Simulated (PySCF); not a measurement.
Members of one family of related compounds. Computed with TDDFT CAM-B3LYP/def2-SVPD, vertical, gas phase, core orbitals frozen in the response (PySCF 2.14.0, density-fitted response routines). Geometries: GFN2-xTB; one conformer of each isolated species. Triplets are in the Tamm–Dancoff approximation. 'Strongest' means the level of largest summed f among the lowest 8 singlets; it needn't be the same kind of state in each.

Problem. Rank by computed LUMO energy, lowest first.
A. `[SiH3][SiH2]Cl`
B. `[SiH3][SiH2]c1ccccn1`
C. `C(CC)[SiH2][SiH3]`
D. `CO[SiH2][SiH3]`
E. `CC(=S)[SiH2][SiH3]`
F. `O=C[SiH2][SiH3]`

Solution. E (-1.34 eV), F (-0.38 eV), B (-0.05 eV), A (0.41 eV), D (0.71 eV), C (0.96 eV).

```tsv
SMILES	LUMO (eV)	first f ≥ 0.01 (nm)	f (S1)	strongest (eV)	f (strongest)	gap (eV)	S1 mainly
CC(=S)[SiH2][SiH3]	-1.34	235	0.000	5.28	0.18	6.29	H→L (98%)
O=C[SiH2][SiH3]	-0.38	204	0.000	7.63	0.06	8.13	H→L (96%)
[SiH3][SiH2]c1ccccn1	-0.05	226	0.006	6.20	0.17	8.60	H→L (91%)
[SiH3][SiH2]Cl	0.41	187	0.013	8.00	0.19	10.12	H→L (96%)
CO[SiH2][SiH3]	0.71	180	0.005	8.18	0.06	10.29	H-1→L (91%)
CCC[SiH2][SiH3]	0.96	172	0.042	8.20	0.28	10.44	H→L (72%)
```

H and L stand for HOMO and LUMO.

- `CC(=S)[SiH2][SiH3]`: S1 has the pattern of n→π* at C=S.
- `O=C[SiH2][SiH3]`: Löwdin shares by element: HOMO oxygen 50%, carbon 22%, silicon 13% or more, hydrogen 10% or more; LUMO carbon 38%, oxygen 34%, silicon 14% or more, hydrogen 6% or more.
- `[SiH3][SiH2]c1ccccn1`: Löwdin shares by element: HOMO nitrogen 49%, carbon 23% or more, silicon 7% or more (atoms not listed hold the other 21%); LUMO carbon 49% or more, nitrogen 19% (atoms not listed hold the other 32%).
- `[SiH3][SiH2]Cl`: Löwdin shares by element: HOMO silicon 46%, chlorine 35%, hydrogen 4% or more; LUMO silicon 54%, chlorine 21%, hydrogen 8% or more (atoms not listed hold the other 18%).
- `CO[SiH2][SiH3]`: Löwdin shares by element: HOMO (one of a set within 0.03 eV) silicon 51%, oxygen 21%, hydrogen 6% or more (atoms not listed hold the other 22%); LUMO silicon 50%, hydrogen 18% or more (atoms not listed hold the other 32%).
- `CCC[SiH2][SiH3]`: Löwdin shares by element: HOMO silicon 49%, carbon 22% or more, hydrogen 5% or more (atoms not listed hold the other 24%); LUMO silicon 45%, carbon 8% or more, hydrogen 8% or more (atoms not listed hold the other 38%).

Run times: 6 timed runs behind this (TDDFT CAM-B3LYP/def2-SVPD; inputs of 8 to 17 atoms) took 6.5 to 96 s of wall time each (median 23 s), on one thread (processor not recorded).
